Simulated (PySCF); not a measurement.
Isomers of C4H6N2S, one GFN2-xTB conformer each. Single-point energies are computed at PBE0/pcSseg-1 (PySCF, gas phase, no added dispersion term), electronic only.

```tsv
SMILES	GFN2-xTB relative energy (kcal/mol)
Cc1nnc(C)s1	0.0
NCc1cnsc1	14.9
```

Conformers: `[NH2:1][CH2:2][c:3]1[cH:4][n:5][s:6][cH:7]1` with H–N1–C2–C3 179° and -62°, N1–C2–C3–C4 -46°.

**Question.** What does PBE0/pcSseg-1 give for the same structures?

**Answer.** 
| SMILES | PBE0/pcSseg-1 E (Eh) | PBE0/pcSseg-1 (kcal/mol) | GFN2-xTB (kcal/mol) | point group |
| --- | --- | --- | --- | --- |
| Cc1nnc(C)s1 | -663.21448 | 0.0 | 0.0 | C2v |
| NCc1cnsc1 | -663.20850 | 3.8 | 14.9 | C1 |

Both levels put the same isomer lowest. As drawn, the lower has an N–N linkage, which the higher lacks; the higher has an N–H bond, which the lower lacks.

**Question.** Which frontier levels, dipoles and rotational constants go with these structures?

**Answer.** 
```csv
SMILES,"HOMO (eV, PBE0/pcSseg-1)",LUMO (eV),dipole (D),"A, B, C (MHz)"
Cc1nnc(C)s1,-7.42,-0.95,3.09,"5173, 1852, 1387"
NCc1cnsc1,-7.02,-0.77,3.84,"6343, 1440, 1235"
```

Run times: of two timed runs behind this (PBE0/pcSseg-1 NMR shielding; inputs of 13 atoms), the shorter took 15 s of wall time and the longer 50 s, on one thread of Arm Neoverse V2 (where recorded). Some hosts were shared, so the times are rough.
